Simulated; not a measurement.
The gradient vanishes at this geometry of WF3Cl3 (point group C3v).

```xyz
7

W      0.0000     0.0000     0.0806
F      1.4228     0.0000     1.3054
F     -0.7113     1.2322     1.3055
F     -0.7113    -1.2322     1.3055
Cl     1.8211     0.0000    -1.3323
Cl    -0.9106     1.5771    -1.3324
Cl    -0.9106    -1.5771    -1.3324
```
Charge 0, spin multiplicity 1.

### Question
A frequency calculation with PBE/def2-TZVP with def2 ECPs, restricted as run follows. What does it show?

### Answer
First-order saddle, 84i cm⁻¹. Modes (cm⁻¹): 84i, 141, 141, 200, 236, 236, 280, 280, 357, 357, 366, 395 (the lowest ones). The lowest imaginary mode moves mainly F2, F3, F4. Stepping along it and relaxing lowers the energy by 15.5 kcal/mol: the bonds are kept, in a shape that is octahedral, trans Cl/F, Cl/F, Cl/F (that point against this one: sorted bond angles differing by up to 45°), which is the facial isomer (minimum). Another start of this set ends 1.10 kcal/mol lower than the final point (octahedral, trans Cl/Cl, Cl/F, F/F; that end against this one: sorted bond angles differing by up to 91°; C2v). Spin–orbit coupling is left out, which matters for heavy atoms.
